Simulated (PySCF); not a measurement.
Finite-field polarisability of Sn⁻ (tin, charge -1)

[Kr] 4d10 5s2 5p3, high-spin 4S determinant. Computed with PySCF 2.14 in aug-cc-pwCVTZ-PP with ECP28MDF (8s7p6d4f1g, 96 functions), with scalar relativity through the core potential. Frozen: 4s2 4p6 4d10. Energy changes in a uniform field (μhartree):

```
axis  F (au)        HF       MP2      CCSD   CCSD(T)
   x  0.0011   -96.897   -95.944   -97.468   -98.231
   x  0.0022  -388.423  -384.438  -390.600  -393.640
```

Problem. Derive α along x at CCSD(T) from the two fields.

Solution. With ΔE = −αF²/2 − γF⁴/24, α = −(16 ΔE(F) − ΔE(2F))/(6F²) = 162.3 bohr³.

Problem. And the mean polarisability at each level?

Solution. HF 160.0, MP2 158.5, CCSD 161.0, CCSD(T) 162.3 bohr³.

The polarisability of an anion needs two sets of diffuse s and p functions; this basis lacks them, so these values show the method and not the converged property.
